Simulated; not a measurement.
Isoelectronic series with 36 electrons, all held in the configuration [Kr], which need not be the ground one along the series. Calculated with a radial shooting solver on a logarithmic mesh with Libxc functionals: Dirac Kohn-Sham, PBE, spin-unpolarised, spherical densities, point nucleus. Total energies (hartree) and orbital eigenvalues (eV):

\begin{tabular}{lrrrr}
ion & E (hartree) & 4p3/2 & 4p1/2 & 4s1/2 \\ \hline
Kr & -2790.47967 & -9.0412 & -9.6775 & -23.0407 \\
Nb5+ & -3815.23845 & -93.2227 & -95.5978 & -119.0912 \\
Pd10+ & -5018.12987 & -226.9298 & -232.5874 & -266.3335 \\
Sb15+ & -6403.01100 & -406.2163 & -417.3667 & -461.5799 \\
Ba20+ & -7975.0678 & -630.1378 & -649.8278 & -704.8162 \\
Pm25+ & -9740.6851 & -898.4898 & -930.7987 & -996.9503 \\
Dy30+ & -11707.5738 & -1211.377 & -1261.652 & -1339.436 \\
Lu35+ & -13885.0122 & -1569.077 & -1644.222 & -1734.196 \\
Os40+ & -16284.2000 & -1971.982 & -2080.820 & -2183.649 \\
Tl45+ & -18918.7551 & -2420.575 & -2574.310 & -2690.784 \\
Rn50+ & -21805.4208 & -2915.415 & -3128.231 & -3259.297 \\
Pa55+ & -24965.0929 & -3457.125 & -3746.987 & -3893.791 \\
Cm60+ & -28424.3606 & -4046.386 & -4436.136 & -4600.082 \\
Md65+ & -32217.9162 & -4683.923 & -5202.823 & -5385.663 \\
Sg70+ & -36392.5188 & -5370.485 & -6056.500 & -6260.472 \\
\end{tabular}

Run times: 15 timed runs behind this needed 0.1 to 0.11 s of wall time each (median 0.1 s), on one thread (processor not recorded).
